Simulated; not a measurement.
As20+, 13 electrons, occupied as [Ne] 3s2 3p1.

All-electron calculation, scalar-relativistic Kohn-Sham, PBEsol, spin-polarised, spherical densities, point nucleus; open shells are filled with parallel spins first. Program: a radial shooting solver on a logarithmic mesh with Libxc functionals.

Energy parts (hartree):
part                       energy
total                 -2025.34579
kinetic                2069.15801
electron-nucleus      -4431.59365
Hartree                 393.60198
exchange-correlation    -56.51213

Orbitals (lengths in bohr, moments of r in powers of bohr; <r^-3> diverges for s and p1/2; r(max) is where P^2 peaks):
1s up: occ. 1; eigenvalue (hartree) -461.2294; <r> 0.04551; <r^2> 0.002788; r(max) 0.02975
1s down: occ. 1; eigenvalue (hartree) -461.1839; <r> 0.04551; <r^2> 0.002787; r(max) 0.02975
2s up: occ. 1; eigenvalue (hartree) -84.27808; <r> 0.2002; <r^2> 0.04712; r(max) 0.1692
2s down: occ. 1; eigenvalue (hartree) -84.23681; <r> 0.2001; <r^2> 0.04706; r(max) 0.1692
2p up: occ. 3; eigenvalue (hartree) -77.83428; <r> 0.1745; <r^-3> 1134; <r^2> 0.03711; r(max) 0.1353
2p down: occ. 3; eigenvalue (hartree) -77.78037; <r> 0.1744; <r^-3> 1134; <r^2> 0.03708; r(max) 0.1354
3s up: occ. 1; eigenvalue (hartree) -31.18947; <r> 0.5030; <r^2> 0.2873; r(max) 0.4723
3s down: occ. 1; eigenvalue (hartree) -30.97778; <r> 0.5036; <r^2> 0.2882; r(max) 0.4724
3p up: occ. 1; eigenvalue (hartree) -29.15099; <r> 0.4916; <r^-3> 254.1; <r^2> 0.2781; r(max) 0.4578
3p down: occ. 0; eigenvalue (hartree) -28.94134; <r> 0.4922; <r^-3> 253.9; <r^2> 0.2789; r(max) 0.4578
3d up: occ. 0; eigenvalue (hartree) -26.30765; <r> 0.4439; <r^-3> 36.42; <r^2> 0.2277; r(max) 0.3757
3d down: occ. 0; eigenvalue (hartree) -26.12807; <r> 0.4436; <r^-3> 36.67; <r^2> 0.2275; r(max) 0.3739
4s up: occ. 0; eigenvalue (hartree) -15.94436; <r> 0.9569; <r^2> 1.029; r(max) 0.9600
4s down: occ. 0; eigenvalue (hartree) -15.86910; <r> 0.9593; <r^2> 1.034; r(max) 0.9620
4p up: occ. 0; eigenvalue (hartree) -15.12748; <r> 0.9603; <r^-3> 95.01; <r^2> 1.044; r(max) 0.9650
4p down: occ. 0; eigenvalue (hartree) -15.05424; <r> 0.9629; <r^-3> 94.75; <r^2> 1.049; r(max) 0.9672
4f up: occ. 0; eigenvalue (hartree) -13.43775; <r> 0.8287; <r^-3> 3.972; <r^2> 0.7665; r(max) 0.7313
4f down: occ. 0; eigenvalue (hartree) -13.31446; <r> 0.8356; <r^-3> 3.886; <r^2> 0.7793; r(max) 0.7390

The highest occupied level is 3p up at -793.24 eV. Summed over all electrons, <r^2> = 1.176 bohr^2, which gives a Langevin (diamagnetic) susceptibility term of -0.931 x 10^-6 cm^3/mol.

Cost: the run behind this needed 0.18 s of wall time on one thread (processor not recorded).
